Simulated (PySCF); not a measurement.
Cost against size for one kind of job: PySCF, GIAO PBE0/pcSseg-1 NMR shielding, non-relativistic, gas phase; work: shieldings, ring-centre shieldings, charges and field gradients. Hardware: one thread, Arm Neoverse V1 (shared host). Other jobs ran on the host; a repeat could differ by tens of per cent or more.

| species (SMILES) | atoms | electrons | basis functions | SCF cycles | wall time |
| --- | --- | --- | --- | --- | --- |
| Bc1cc2sccc2s1 | 14 | 78 | 192 | 14 | 31 s |
| COC1CCC(=O)CC1 | 21 | 70 | 213 | 14 | ? |
| [SiH3]N1[SiH2]CN[SiH2][Si@H]1Cl | 19 | 104 | 226 | 14 | ? |
| Cl[SiH2]N1[SiH2]CN[SiH2][SiH2]1 | 19 | 104 | 226 | 13 | ? |
| C[P@H](=S)c1ccccc1P | 20 | 98 | 241 | 14 | 56 s |

Question: Estimate the withheld figures.

Answer: `COC1CCC(=O)CC1`: 38 s; `[SiH3]N1[SiH2]CN[SiH2][Si@H]1Cl`: 56 s; `Cl[SiH2]N1[SiH2]CN[SiH2][SiH2]1`: 55 s.
